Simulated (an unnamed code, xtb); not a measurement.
One start relaxed at several levels (xtb for GFN2-xTB, else the unnamed code in def2-TZVP; the unnamed code runs restricted): [GeH5O4]+ (intended: SMILES [OH][Ge]([OH])([OH])[OH2+]), every atom displaced at random, sigma 0.10 A.

```xyz
10

O      1.0623     1.4824     1.1043
Ge     0.2520     0.4121    -0.0849
O      1.1656    -0.2436    -1.4875
O     -1.4068     0.8533    -0.7987
O     -0.2894    -1.2498     0.8869
H      1.9877     1.3735     1.2922
H      0.7995    -0.5230    -2.3787
H     -2.0760     1.6133    -0.5296
H     -1.2198    -1.4829     1.6005
H     -0.2750    -2.2353     0.3953
```
Charge +1, spin multiplicity 1.

Bonds are judged by distance (1.2 times the sum of covalent radii, 1.32 for bridging hydrogen, 1.5 where pieces are held stiffly; atoms across a flat four-ring of two O, N, S or halogen bridges, and doubly bridged s-block atoms, are not joined).

```
level         first stationary point  lowering from it (kcal/mol)  final structure  point group  Ge–O bonds (Å)   O–H bonds (Å)  lowest mode (cm⁻¹)  rough cost (core-s, shared machine)
------------  ----------------------  ---------------------------  ---------------  -----------  --------------  --------------  ------------------  -----------------------------------
GFN2-xTB                     minimum                          0.0       same bonds           C1  1.666 to 2.131  0.962 to 0.968                  51                                    -
PBE                          minimum                          0.0       same bonds           C1  1.738 to 2.002  0.977 to 0.981                  70                                  100
B3LYP (VWN5)                 minimum                          0.0       same bonds           C1             ___             ___                  74                                  300
```

Estimate the withheld B3LYP (VWN5) entries.


- B3LYP (VWN5), Ge–O bonds (Å): 1.725 to 1.976
- B3LYP (VWN5), O–H bonds (Å): 0.968 to 0.972
